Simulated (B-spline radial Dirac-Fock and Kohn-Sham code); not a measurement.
## Compton profile of Np¹⁹⁺

System: the Np¹⁹⁺ ion, [Xe] 4f14 5d6.

The computed values come from an atomic code on a B-spline grid: the impulse approximation on relativistic Hartree-Fock (Dirac-Fock) wave functions, averaged over the configuration. pz is in atomic units of momentum; subshell profiles are per electron, for a selection of subshells; open shells are spread over both j values by their weights.

```csv
pz,J total,J 3p1/2,J 3d5/2,J 4p3/2,J 5d5/2
0,4.743,0.0334,0.0248,0.0781,0.127
0.3,4.731,0.0334,0.0248,0.0781,0.127
0.4,4.721,0.0334,0.0248,0.0781,0.127
0.5,4.708,0.0334,0.0248,0.0781,0.127
0.6,4.693,0.0334,0.0248,0.0781,0.127
0.8,4.652,0.0334,0.0248,0.0780,0.127
1,4.599,0.0334,0.0248,0.0780,0.127
1.2,4.531,0.0334,0.0248,0.0778,0.126
1.4,4.450,0.0334,0.0248,0.0776,0.125
1.6,4.354,0.0334,0.0248,0.0772,0.124
1.8,4.244,0.0334,0.0248,0.0767,0.121
2,4.121,0.0334,0.0248,0.0761,0.118
2.5,3.774,0.0333,0.0248,0.0736,0.104
3,3.405,0.0333,0.0248,0.0698,0.0843
4,2.770,0.0330,0.0248,0.0584,0.0419
5,2.348,0.0324,0.0248,0.0441,0.0163
7,1.777,0.0301,0.0245,0.0190,0.00712
10,1.095,0.0241,0.0230,0.00626,0.00461
15,0.5447,0.0120,0.0174,0.00498,0.000680
20,0.3126,0.00441,0.0107,0.00190,0.000506
30,0.1264,0.00124,0.00293,0.000393,0.000235
40,0.06101,0.00116,0.000724,0.000345,6.34e-05
60,0.02013,0.000529,5.57e-05,0.000107,4.87e-06
100,0.004794,7.41e-05,1.11e-06,7.93e-06,< 1e-6
```

J(0) = 4.743. The 5p3/2 subshell gives the largest part, 13 %.

Mean momentum ⟨p⟩ by subshell (a.u.): 1s1/2 114, 2s1/2 40.4, 2p1/2 52.3, 2p3/2 41.9, 3s1/2 20.0, 3p1/2 23.8, 3p3/2 20.6, 3d3/2 24.8, 3d5/2 23.9, 4s1/2 10.7, 4p1/2 12.1, 4p3/2 10.8, 4d3/2 12.1, 4d5/2 11.7, 4f5/2 12.9, 4f7/2 12.7, 5s1/2 5.60, 5p1/2 6.08, 5p3/2 5.56, 5d3/2 5.90, 5d5/2 5.75.
